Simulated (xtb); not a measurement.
Species: chlorogallium phthalocyanine (charge 0, multiplicity 1).

Level of theory: GFN2-xTB in xtb.

```
xtb start.xyz --ohess tight --gfn 2 --chrg 0 --uhf 0 --iterations 400

# start.xyz
58

Ga     0.000500    -0.000500     0.498500
N      1.942600     0.000400    -0.020800
N      2.363900     2.363900    -0.044300
C      2.738500     1.108600    -0.036800
C      2.738300    -1.108300    -0.037500
C      4.127500     0.702300    -0.060200
C      4.126500    -0.703100    -0.060700
C      5.314700     1.417000    -0.063600
C      5.312800    -1.419500    -0.064000
C      6.495500     0.695000    -0.062400
C      6.494500    -0.699400    -0.062600
H      5.305700     2.495300    -0.060600
H      5.301300    -2.497700    -0.061100
H      7.440100     1.218300    -0.057800
H      7.438200    -1.224600    -0.058000
N      0.000000     1.943700    -0.018500
N     -2.363600     2.364400    -0.042000
C     -1.108300     2.739800    -0.035300
C      1.108800     2.739400    -0.036500
C     -0.702400     4.127900    -0.061100
C      0.703100     4.127400    -0.061800
C     -1.416800     5.315400    -0.066700
C      1.419700     5.313800    -0.068000
C     -0.694700     6.496200    -0.068000
C      0.699700     6.495800    -0.068500
H     -2.495200     5.305000    -0.063700
H      2.497900     5.303000    -0.066000
H     -1.219100     7.440600    -0.065100
H      1.225200     7.439100    -0.065700
N     -1.943500     0.000300    -0.019000
N     -2.364000    -2.363100    -0.047500
C     -2.739500    -1.107900    -0.038200
C     -2.738900     1.109400    -0.034800
C     -4.127700    -0.702100    -0.063200
C     -4.127300     0.703700    -0.060600
C     -5.314200    -1.417900    -0.070100
C     -5.314600     1.418600    -0.064100
C     -6.495900    -0.697100    -0.068900
C     -6.496000     0.697300    -0.065700
H     -5.303600    -2.496000    -0.069600
H     -5.304200     2.496700    -0.059500
H     -7.439000    -1.223000    -0.066900
H     -7.440200     1.221500    -0.061300
N     -0.000100    -1.942400    -0.022100
N      2.362900    -2.363400    -0.046200
C      1.108200    -2.738600    -0.038500
C     -1.108800    -2.738000    -0.039100
C      0.701800    -4.126900    -0.062500
C     -0.703400    -4.126400    -0.063100
C      1.417500    -5.313900    -0.066100
C     -1.419100    -5.313200    -0.066900
C      0.696200    -6.495100    -0.065100
C     -0.698400    -6.494400    -0.065500
H      2.495700    -5.303400    -0.063000
H     -2.497400    -5.302300    -0.064700
H      1.219900    -7.439900    -0.060900
H     -1.223200    -7.438300    -0.061300
Cl     0.001900    -0.003300     2.612800
```

Output:

```
[...]
   6 C    7 N          16     1.3374301     1.3648984     1.3099621
  17 Cl  31 Ga          1     2.1121044     2.1121044     2.1121044

           -------------------------------------------------
          |               Frequency Printout                |
           -------------------------------------------------
 projected vibrational frequencies (cm⁻¹)
eigval :       -0.00    -0.00     0.00     0.00     0.00     0.00
eigval :       13.44    33.25    42.20    46.13    46.16    81.95
eigval :       81.97   101.72   107.57   115.88   115.88   119.34
eigval :      119.35   123.95   130.64   153.44   197.97   198.97
eigval :      221.72   221.72   226.29   235.28   235.28   243.07
eigval :      257.54   267.79   270.89   270.90   292.16   292.17
eigval :      315.95   355.56   385.26   389.67   389.68   390.54
eigval :      405.50   457.52   457.53   467.91   483.51   486.51
eigval :      486.51   534.43   546.54   546.54   551.15   562.26
eigval :      576.97   586.32   601.70   601.71   609.16   609.16
eigval :      634.93   646.31   661.38   679.86   680.52   680.52
eigval :      695.92   714.01   717.94   723.71   723.72   724.83
eigval :      725.27   725.27   781.86   782.37   782.45   782.45
eigval :      805.30   816.41   816.41   828.34   836.97   874.46
eigval :      874.46   880.69   881.54   881.55   882.29   913.15
eigval :      913.49   913.89   913.89   914.28   927.77   927.97
eigval :      927.97   928.09  1046.44  1054.16  1054.16  1054.47
eigval :     1056.36  1065.74  1065.74  1097.17  1124.21  1124.22
eigval :     1135.99  1142.34  1148.54  1148.55  1153.87  1162.50
eigval :     1179.30  1179.31  1187.71  1188.77  1201.47  1203.76
eigval :     1203.77  1204.77  1258.00  1258.00  1261.55  1264.95
eigval :     1289.67  1302.88  1302.89  1341.02  1345.85  1345.85
eigval :     1354.81  1372.46  1395.21  1395.22  1407.14  1411.54
eigval :     1448.46  1457.95  1457.96  1463.72  1480.57  1480.57
eigval :     1486.06  1495.69  1512.50  1512.50  1524.08  1543.80
eigval :     1587.80  1587.80  1589.39  1589.64  1590.83  1593.04
eigval :     1593.52  1593.52  3081.20  3081.24  3081.24  3081.28
eigval :     3090.72  3090.72  3090.76  3091.34  3107.88  3108.12
eigval :     3108.12  3108.56  3108.77  3109.14  3109.14  3109.49
 reduced masses (amu)
   1: 19.92   2: 14.71   3: 16.87   4: 17.84   5: 12.65   6: 14.21   7: 11.06   8: 22.21
   9: 11.20  10: 19.31  11: 19.32  12: 21.71  13: 21.71  14:  9.91  15: 10.72  16: 14.42
  17: 14.40  18: 14.02  19: 14.01  20: 11.59  21: 34.53  22: 11.59  23: 11.28  24: 11.75
  25: 50.15  26: 50.17  27: 12.91  28: 17.39  29: 17.38  30: 11.92  31: 14.85  32: 12.49
  33: 14.48  34: 14.48  35: 13.25  36: 13.26  37: 14.45  38: 47.23  39: 10.90  40:  9.63
  41:  9.63  42:  9.62  43:  9.78  44: 10.95  45: 10.95  46: 11.18  47: 10.61  48: 12.09
  49: 12.09  50: 11.73  51: 11.87  52: 11.87  53: 11.86  54: 12.18  55: 11.94  56: 10.65
  57: 11.06  58: 11.06  59: 12.20  60: 12.20  61: 11.82  62: 11.09  63: 11.45  64: 12.73
  65: 11.27  66: 11.27  67: 11.32  68: 13.22  69: 11.92  70: 12.12  71: 12.12  72: 11.82
  73: 12.46  74: 12.46  75:  4.46  76:  4.28  77:  4.42  78:  4.42  79: 11.38  80: 11.61
  81: 11.61  82: 11.58  83: 12.58  84: 12.60  85: 12.60  86:  3.40  87:  3.41  88:  3.41
  89:  3.39  90: 12.25  91:  4.12  92:  4.12  93:  4.12  94:  4.11  95:  3.40  96:  3.39
  97:  3.39  98:  3.38  99: 12.29 100:  5.67 101:  5.67 102:  5.65 103:  5.55 104: 11.30
 105: 11.30 106:  8.36 107:  9.62 108:  9.62 109:  5.80 110:  9.38 111:  6.95 112:  6.95
 113: 10.77 114:  4.85 115:  4.14 116:  4.14 117:  6.72 118:  3.73 119:  7.54 120:  7.46
 121:  7.45 122:  8.83 123:  5.65 124:  5.65 125:  5.91 126:  6.48 127: 11.37 128: 12.10
 129: 12.10 130: 12.15 131: 11.96 132: 11.96 133: 11.82 134: 11.07 135:  8.99 136:  8.99
 137:  9.69 138:  9.26 139: 10.74 140: 10.40 141: 10.40 142:  9.97 143: 11.91 144: 11.91
 145: 11.41 146: 12.92 147: 12.36 148: 12.36 149: 12.16 150: 12.79 151: 11.66 152: 11.66
 153: 11.71 154: 11.75 155: 11.65 156: 11.74 157: 11.75 158: 11.75 159:  1.77 160:  1.77
 161:  1.77 162:  1.77 163:  1.85 164:  1.85 165:  1.84 166:  1.84 167:  1.86 168:  1.86
 169:  1.86 170:  1.86 171:  1.88 172:  1.87 173:  1.87 174:  1.88
 IR intensities (km·mol⁻¹)
   1:  0.00   2:  0.75   3:  0.55   4:  0.67   5:  0.26   6:  0.88   7:  0.00   8:  1.40
   9:  0.00  10:  0.05  11:  0.09  12:  1.05  13:  1.10  14:  0.00  15:  0.00  16:  0.27
  17:  0.29  18:  0.57  19:  0.78  20:  0.00  21: 14.04  22:  0.00  23:  0.00  24:  0.00
  25:  3.66  26:  3.71  27:  0.00  28:  0.71  29:  0.72  30:  1.38  31: 15.93  32:  0.00
  33:  1.81  34:  1.85  35:  6.80  36:  6.81  37:  0.08  38: 51.36  39:  0.00  40:  0.02
  41:  0.00  42:  0.00  43:  0.00  44:  0.08  45:  0.04  46:  0.00  47:  0.00  48: 17.89
  49: 17.86  50:  0.00  51:  0.00  52:  0.00  53:  0.00  54:  0.04  55:  0.00  56:  0.00
  57:  0.56  58:  0.54  59:  1.95  60:  1.95  61:  0.00  62:  0.00  63:  0.00  64:  0.25
  65:  1.05  66:  1.50  67:231.48  68:  0.00  69:  0.00  70: 16.37  71: 16.41  72:  0.00
  73: 29.42  74: 29.34  75: 32.80  76:  0.00  77:  0.48  78:  0.05  79:  0.00  80:  3.44
  81:  3.53  82:  0.00  83:  2.37  84:  1.53  85:  1.53  86:  0.00  87:  0.16  88:  0.30
  89:  0.00  90:  0.00  91:  0.00  92:  0.09  93:  0.22  94:  0.43  95:  0.00  96:  0.02
  97:  0.04  98:  0.00  99:  0.00 100:  8.18 101:  8.19 102:  0.00 103:  0.00 104:  3.53
 105:  3.51 106:  0.00 107: 52.67 108: 52.19 109:  0.00 110:  0.73 111: 31.53 112: 30.88
 113:  0.00 114:  0.00 115: 20.52 116: 19.50 117:  0.00 118:  0.69 119:  0.00 120:  3.56
 121:  3.91 122:  0.00 123:  0.04 124:  0.04 125:  0.00 126:  0.00 127:  0.00 128: 38.76
 129: 39.08 130:  6.14 131:254.30 132:254.15 133:  0.00 134:  5.37 135: 19.44 136: 19.10
 137:  2.52 138:  0.00 139:  0.00 140:  2.60 141:  2.55 142:  0.00 143:  0.51 144:  0.53
 145:  0.00 146:  0.00 147:124.63 148:124.62 149:  2.20 150:  0.00 151:  7.44 152:  7.55
 153:  0.00 154:  0.00 155:  0.37 156:  0.00 157:  4.62 158:  4.62 159:  0.01 160: 15.31
 161: 15.39 162:  0.01 163: 17.21 164: 17.26 165:  0.01 166:  0.30 167:  0.00 168: 13.77
 169: 13.71 170:  0.00 171:  0.00 172: 51.53 173: 51.70 174:  0.12
 Raman intensities (Ä⁴*amu⁻¹)
   1:  0.00   2:  0.00   3:  0.00   4:  0.00   5:  0.00   6:  0.00   7:  0.00   8:  0.00
   9:  0.00  10:  0.00  11:  0.00  12:  0.00  13:  0.00  14:  0.00  15:  0.00  16:  0.00
  17:  0.00  18:  0.00  19:  0.00  20:  0.00  21:  0.00  22:  0.00  23:  0.00  24:  0.00
  25:  0.00  26:  0.00  27:  0.00  28:  0.00  29:  0.00  30:  0.00  31:  0.00  32:  0.00
  33:  0.00  34:  0.00  35:  0.00  36:  0.00  37:  0.00  38:  0.00  39:  0.00  40:  0.00
  41:  0.00  42:  0.00  43:  0.00  44:  0.00  45:  0.00  46:  0.00  47:  0.00  48:  0.00
  49:  0.00  50:  0.00  51:  0.00  52:  0.00  53:  0.00  54:  0.00  55:  0.00  56:  0.00
  57:  0.00  58:  0.00  59:  0.00  60:  0.00  61:  0.00  62:  0.00  63:  0.00  64:  0.00
  65:  0.00  66:  0.00  67:  0.00  68:  0.00  69:  0.00  70:  0.00  71:  0.00  72:  0.00
  73:  0.00  74:  0.00  75:  0.00  76:  0.00  77:  0.00  78:  0.00  79:  0.00  80:  0.00
Molecule has the following symmetry elements: (C4) (C2) 4*(sigma)
It seems to be the C4v point group
  81:  0.00  82:  0.00  83:  0.00  84:  0.00  85:  0.00  86:  0.00  87:  0.00  88:  0.00
  89:  0.00  90:  0.00  91:  0.00  92:  0.00  93:  0.00  94:  0.00  95:  0.00  96:  0.00
  97:  0.00  98:  0.00  99:  0.00 100:  0.00 101:  0.00 102:  0.00 103:  0.00 104:  0.00
 105:  0.00 106:  0.00 107:  0.00 108:  0.00 109:  0.00 110:  0.00 111:  0.00 112:  0.00
 113:  0.00 114:  0.00 115:  0.00 116:  0.00 117:  0.00 118:  0.00 119:  0.00 120:  0.00
 121:  0.00 122:  0.00 123:  0.00 124:  0.00 125:  0.00 126:  0.00 127:  0.00 128:  0.00
 129:  0.00 130:  0.00 131:  0.00 132:  0.00 133:  0.00 134:  0.00 135:  0.00 136:  0.00
 137:  0.00 138:  0.00 139:  0.00 140:  0.00 141:  0.00 142:  0.00 143:  0.00 144:  0.00
 145:  0.00 146:  0.00 147:  0.00 148:  0.00 149:  0.00 150:  0.00 151:  0.00 152:  0.00
 153:  0.00 154:  0.00 155:  0.00 156:  0.00 157:  0.00 158:  0.00 159:  0.00 160:  0.00
 161:  0.00 162:  0.00 163:  0.00 164:  0.00 165:  0.00 166:  0.00 167:  0.00 168:  0.00
 169:  0.00 170:  0.00 171:  0.00 172:  0.00 173:  0.00 174:  0.00
 output can be read by thermo (or use thermo option).
 writing <g98.out> molden fake output.
 recommended (thermochemical) frequency scaling factor: 1.0
           -------------------------------------------------
          |             Thermodynamic Functions             |
           -------------------------------------------------

c4v symmetry found (for desy threshold:  0.10E+00) used in thermo

          ...................................................
          :                      SETUP                      :
          :.................................................:
          :  # frequencies                         168      :
          :  # imaginary freq.                       0      :
          :  linear?                             false      :
          :  only rotor calc.                    false      :
          :  symmetry                              c4v      :
          :  rotational number                       4      :
          :  scaling factor                  1.0000000      :
          :  rotor cutoff                   50.0000000 cm⁻¹ :
          :  imag. cutoff                  -20.0000000 cm⁻¹ :
          :.................................................:

    mode    ω/cm⁻¹     T·S(HO)/kcal·mol⁻¹    T·S(FR)/kcal·mol⁻¹   T·S(vib)
   ------------------------------------------------------------------------
       1     13.44    -2.21334 (  0.52%)    -1.44569 ( 99.48%)    -1.44967
       2     33.25    -1.67718 ( 16.36%)    -1.17737 ( 83.64%)    -1.25914
       3     42.20    -1.53633 ( 33.67%)    -1.10675 ( 66.33%)    -1.25139
       4     46.13    -1.48379 ( 42.02%)    -1.08038 ( 57.98%)    -1.24989
       5     46.16    -1.48349 ( 42.07%)    -1.08024 ( 57.93%)    -1.24987
       6     81.95    -1.14594 ( 87.83%)    -0.91016 ( 12.17%)    -1.11725
       7     81.97    -1.14583 ( 87.84%)    -0.91010 ( 12.16%)    -1.11717
       8    101.72    -1.02000 ( 94.48%)    -0.84615 (  5.52%)    -1.01041
       9    107.57    -0.98758 ( 95.54%)    -0.82960 (  4.46%)    -0.98054
      10    115.88    -0.94452 ( 96.65%)    -0.80754 (  3.35%)    -0.93993
      11    115.88    -0.94450 ( 96.65%)    -0.80753 (  3.35%)    -0.93991
      12    119.34    -0.92756 ( 97.01%)    -0.79883 (  2.99%)    -0.92371
      13    119.35    -0.92749 ( 97.01%)    -0.79880 (  2.99%)    -0.92364
      14    123.95    -0.90572 ( 97.42%)    -0.78759 (  2.58%)    -0.90267
      15    130.64    -0.87555 ( 97.90%)    -0.77203 (  2.10%)    -0.87338
      16    153.44    -0.78386 ( 98.89%)    -0.72436 (  1.11%)    -0.78319
      17    197.97    -0.64158 ( 99.59%)    -0.64889 (  0.41%)    -0.64161
      18    198.97    -0.63881 ( 99.60%)    -0.64740 (  0.40%)    -0.63885
      19    221.72    -0.57990 ( 99.74%)    -0.61533 (  0.26%)    -0.57999
      20    221.72    -0.57989 ( 99.74%)    -0.61532 (  0.26%)    -0.57998
      21    226.29    -0.56892 ( 99.76%)    -0.60928 (  0.24%)    -0.56901
      22    235.28    -0.54809 ( 99.80%)    -0.59774 (  0.20%)    -0.54819
      23    235.28    -0.54808 ( 99.80%)    -0.59774 (  0.20%)    -0.54818
      24    243.07    -0.53079 ( 99.82%)    -0.58809 (  0.18%)    -0.53089
      25    257.54    -0.50042 ( 99.86%)    -0.57097 (  0.14%)    -0.50052
      26    267.79    -0.48015 ( 99.88%)    -0.55940 (  0.12%)    -0.48025
      27    270.89    -0.47421 ( 99.88%)    -0.55599 (  0.12%)    -0.47431
      28    270.90    -0.47419 ( 99.88%)    -0.55598 (  0.12%)    -0.47429
      29    292.16    -0.43572 ( 99.91%)    -0.53360 (  0.09%)    -0.43580
      30    292.17    -0.43570 ( 99.91%)    -0.53359 (  0.09%)    -0.43578
   ------------------------------------------------------------------------

   temp. (K)  partition function   enthalpy   heat capacity  entropy
                                   cal/mol     cal/K/mol   cal/K/mol   J/K/mol
 298.15  VIB  0.160E+13            18000.289    116.966    109.412
         ROT  0.117E+08              888.752      2.981     35.322
         INT  0.187E+20            18889.041    119.947    144.735
         TR   0.149E+29             1481.254      4.968     45.125
         TOT                       20370.2952   124.9151   189.8596   794.3724

       T/K    H(0)-H(T)+PV         H(T)/Eh          T*S/Eh         G(T)/Eh
   ------------------------------------------------------------------------
    298.15    0.324621E-01    0.433014E+00    0.902084E-01    0.342806E+00
   ------------------------------------------------------------------------

         :::::::::::::::::::::::::::::::::::::::::::::::::::::
         ::                  THERMODYNAMIC                  ::
         :::::::::::::::::::::::::::::::::::::::::::::::::::::
         :: total free energy        -105.783022355950 Eh   ::
         ::.................................................::
         :: total energy             -106.125828045323 Eh   ::
         :: zero point energy           0.400551960243 Eh   ::
         :: G(RRHO) w/o ZPVE           -0.057746270869 Eh   ::
         :: G(RRHO) contrib.            0.342805689373 Eh   ::
         :::::::::::::::::::::::::::::::::::::::::::::::::::::

optimized geometry written to: xtbopt.xyz

           -------------------------------------------------
          | TOTAL ENERGY             -106.125828045323 Eh   |
          | TOTAL ENTHALPY           -105.692813953301 Eh   |
          | TOTAL FREE ENERGY        -105.783022355950 Eh   |
          | GRADIENT NORM               0.000077446658 Eh/α |
          | HOMO-LUMO GAP               1.266993516223 eV   |
           -------------------------------------------------

------------------------------------------------------------------------
```

Cost: roughly 30 core-seconds.
